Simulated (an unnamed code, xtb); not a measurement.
Molecule: AlO, charge 0, multiplicity 2. SMILES: [Al]=[O]

Atoms: Al1, O2. Bonds: Al1-O2.

Optimised bond lengths (Å) and angles (degrees) at several levels: GFN1-xTB with xtb; r2SCAN/def2-TZVP with the unnamed code; wB97X-V/def2-TZVP with the unnamed code.

| coordinate | GFN1-xTB | r2SCAN/def2-TZVP | wB97X-V/def2-TZVP |
|---|---|---|---|
| Al1-O2 | 1.605 | 1.621 | 1.620 |
